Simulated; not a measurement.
Reaction (formal exchange of groups at the Se–Si bond): `C[SiH](F)[SeH]` + ethanol → `CC(O)[SeH]` + `C[SiH2]F`

Program: an electronic-structure code. Geometries: PBE0-D4/def2-TZVP. ΔE: electronic, gas phase. CCSD(T)/CBS adds triple-zeta CCSD(T) − MP2 to the extrapolated MP2 energy (def2 sets, frozen cores). DFT in def2-TZVPP. B3LYP here is the variant with VWN-RPA as its local correlation; programs differ in this. For Se outer-core shells are correlated without core-valence functions, which leaves a few kJ/mol of doubt a bond. Scalar relativity is left out up to krypton. Each species was taken in one conformer, which may not be the lowest.

`C[SiH](F)[SeH]`:

Cartesian coordinates in Å:
```
C -0.185 -1.099 -0.362
Si 0.049 0.368 0.743
F 1.533 0.295 1.340
Se -0.293 2.334 -0.334
H -1.205 -1.125 -0.750
H 0.505 -1.062 -1.209
H 0.004 -2.023 0.192
H -0.886 0.402 1.892
H 0.479 1.909 -1.511
```

`CCO`:

```xyz
9

C    -0.123   -0.257   -0.868
C    -0.315    0.147    0.578
O     0.853   -0.023    1.355
H    -1.058   -0.159   -1.425
H     0.215   -1.293   -0.936
H     0.622    0.377   -1.358
H    -1.073   -0.482    1.049
H    -0.674    1.184    0.637
H     1.553    0.508    0.967
```

`CC(O)[SeH]`:

```xyz
10

C     0.707   -0.620   -0.357
C    -0.317    0.483   -0.218
O     0.015    1.393    0.802
Se   -2.116   -0.201    0.132
H     0.434   -1.311   -1.155
H     1.688   -0.193   -0.596
H     0.797   -1.179    0.577
H    -0.447    1.002   -1.177
H     0.943    1.628    0.698
H    -1.704   -1.002    1.293
```

`C[SiH2]F`:

Z-matrix (Å, degrees):
```
C
Si 1 1.853
H 1 1.094 2 110.1
H 1 1.092 2 111.0 3 -119.6
H 1 1.092 2 111.1 3 119.7
F 2 1.604 1 109.4 3 179.8
H 2 1.485 1 111.5 3 61.3
H 2 1.485 1 111.5 3 -61.7
```

| level | ΔE (kJ/mol) | difference from CCSD(T)/CBS |
| --- | --- | --- |
| PBE-D4 | 114.1 | 1.1 |
| r2SCAN-D4 | 116.7 | 3.7 |
| PBE0-D4 | 117.8 | 4.8 |
| B3LYP-D4 | 113.0 | 0.0 |
| ωB97X-V | 112.3 | -0.7 |
| B2PLYP | 112.5 | -0.5 |
| PBE | 114.5 | 1.5 |
| PBE0 | 118.0 | 5.0 |
| HF/def2-TZVPP | 118.6 | 5.6 |
| MP2/def2-TZVPP | 109.9 | -3.1 |
| CCSD/def2-TZVPP | 110.4 | -2.6 |
| CCSD(T)/def2-TZVPP | 108.7 | -4.3 |
| HF/def2-QZVPP | 118.3 | 5.3 |
| MP2/def2-QZVPP | 112.3 | -0.7 |
| HF/CBS(def2) | 118.3 | 5.3 |
| CCSD/CBS(def2) | 114.7 | 1.7 |
| CCSD(T)/CBS | 113.0 | 0 |

Largest T1 diagnostic among the species: 0.010.

From PBE to PBE0 (25 % exact exchange), in def2-TZVPP and without D4, ΔE moves by +3.6 kJ/mol. In def2-TZVPP, CCSD(T) changes the Hartree–Fock value by −9.9 kJ/mol (the triples alone add −1.7 kJ/mol) and MP2 changes it by −8.6 kJ/mol.

CCSD(T)/CBS has its own doubt, a few kJ/mol and more with outer-core shells, so smaller differences from it don't rank the levels.

Wall-clock times of runs on species here (8 to 10 atoms): PBE-D4/def2-TZVPP single point (4 runs), 1.8 to 2.1 s each on 2 to 4 threads; B3LYP-D4/def2-TZVPP single point (4 runs), 2.5 to 3.9 s each on 2 to 4 threads; r2SCAN-D4/def2-TZVPP single point (4 runs), 3.2 to 3.9 s each on 2 to 4 threads; MP2/def2-QZVPP single point (4 runs), 11 to 24 s each on 2 to 4 threads; PBE0-D4/def2-TZVP relaxation (4 runs), 10 to 23 s each on 2 to 4 threads; CCSD(T)/def2-TZVPP single point (4 runs), 1.9 s to 2 min each on 2 to 4 threads, plus one NVIDIA H100 GPU for one of the runs. They ran on AMD EPYC 7R13 or Arm Neoverse V2 (where recorded). Some hosts and some GPUs were shared with other jobs. The program was a development build.
